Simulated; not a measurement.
Question: These are the eigenvalues of the occupied orbitals of an atom or ion with whole-number occupations (eV). Calculated with a radial shooting solver on a logarithmic mesh with Libxc functionals: scalar-relativistic Kohn-Sham, revPBE, spin-unpolarised, spherical densities, finite nucleus; Fermi nuclear charge, rms radius of each element as measured or else 0.836 A^(1/3) + 0.57 fm.

1s: -93221.22
2s: -16833.58
2p: -14365.89
3s: -4092.197
3p: -3389.260
3d: -2692.769
4s: -958.3003
4p: -727.9236
4d: -467.5259
4f: -181.6882
5s: -180.2697
5p: -114.7362
5d: -41.7431
6s: -24.8936
6p: -12.9068

Which element is it, and in what charge state? The configuration may be excited.

Answer: Z = 84, polonium, charge +1: Po+ in [Hg] 6p3. The list shows which subshells hold electrons but not how many an open one holds; the 1s level, -3425.8 hartree, gives Z - s = 82.8 by -(Z - s)^2/2, which with screening and relativity narrows Z to a few neighbours, and the depths of the outer levels then fix element, charge and occupations together.

The run behind this took 0.2 s of wall time on one thread (processor not recorded).
